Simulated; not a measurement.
The numbers below are computed, except where a source is named.
Question: Pa XV, configuration [Kr] 4d10 4f14 5s2 5p(1/2: 2, 3/2: 3) 5d10 (not the ground configuration). Level of theory: Dirac Kohn-Sham, BLYP, spin-unpolarised, spherical densities, finite nucleus; Fermi nuclear charge, rms radius 5.6995 fm (a radial shooting solver on a logarithmic mesh with Libxc functionals).

Spin-orbit splittings of the eigenvalues, e(l+1/2) - e(l-1/2), with zeta = 2 splitting/(2l+1) and mean radii in bohr:

shell  occ.  splitting (eV)  zeta (eV)  <r> j=l-1/2  <r> j=l+1/2
2p        6            3626       2418      0.04660      0.05669
3p        6               ?          ?       0.1406       0.1588
3d       10           170.1      68.04       0.1370       0.1424
4p        6           216.5      144.3       0.3239       0.3600
4d       10           40.02      16.01       0.3571       0.3680
4f       14           10.36      2.960       0.3579       0.3633
5p        5           52.86      35.24       0.6994       0.7707
5d       10           8.442      3.377       0.8442       0.8661

Estimate the 3p splitting.

Answer: 833.2 eV (zeta = 555.5 eV).

Time and hardware: the calculation behind this took 0.21 s of wall time on one thread (processor not recorded).
